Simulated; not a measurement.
Exchange energies: the exact (Fock) value of the Kohn-Sham orbitals and density-functional approximations, in hartree. Species: K+ [Ar]; P12+ [He] 2s1. All-electron calculation, non-relativistic Kohn-Sham, exchange-only PBE, spin-polarised, spherical densities, point nucleus. Program: a radial shooting solver on a logarithmic mesh with Libxc functionals. Every spin shell is full or empty, so the densities are truly spherical. Functionals are evaluated on that one density, not self-consistently.

functional        K+      P12+
exact       -32.5275  -10.4423
LDA          -30.083   -9.0631
B88          -32.518   -10.403
revPBE       -32.465   -10.436
RPBE         -32.506   -10.464
PW91         -32.485   -10.333
PW86         -32.654   -10.478
OPTX         -32.564   -10.419
WC           -32.040   -10.093
SOGGA        -31.428   -9.8385
G96          -32.557   -10.426
APBE         -32.699   -10.462
SCAN         -32.625   -10.420
r2SCAN       -32.534   -10.414
Tao-Mo       -32.451   -10.489
MVS          -32.472   -10.402

Run times: of two timed runs behind this, the shorter took 0.13 s of wall time and the longer 0.22 s, on one thread (processor not recorded).
